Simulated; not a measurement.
Coulomb parameter of the 5f shell of the plutonium ion Pu2+ in the model configuration [Rn] 5f4 7p2, as a second difference U = [E(n + 0.5) + E(n - 0.5) - 2 E(n)] / (0.5)^2 with all orbitals relaxed. "Bare": the charge of the atom changes with n. "Screened": the 7p shell takes up the change at fixed total charge, which measures U(5f,5f) + U(7p,7p) - 2 U(5f,7p). All-electron calculation, scalar-relativistic Kohn-Sham, SCAN, spin-unpolarised, spherical densities, finite nucleus; meta-GGA in the generalised Kohn-Sham scheme; Fermi nuclear charge, rms radius 5.8948 fm. Program: a radial shooting solver on a logarithmic mesh with Libxc functionals.

| case | configuration | E - E(n) (eV) |
|---|---|---|
| start | [Rn] 5f4 7p2 | 0.000 |
| bare +0.5 | [Rn] 5f4.5 7p2 | -12.515 |
| bare -0.5 | [Rn] 5f3.5 7p2 | 15.939 |
| screened +0.5 | [Rn] 5f4.5 7p1.5 | -6.881 |
| screened -0.5 | [Rn] 5f3.5 7p2.5 | 8.263 |

U(bare) = 13.697 eV, U(screened by 7p) = 5.527 eV, against the Slater integral F0(5f,5f) = 19.966 eV with frozen orbitals.

Timing: 5 timed runs behind this needed 0.15 to 0.16 s of wall time each (median 0.15 s), on one thread (processor not recorded).
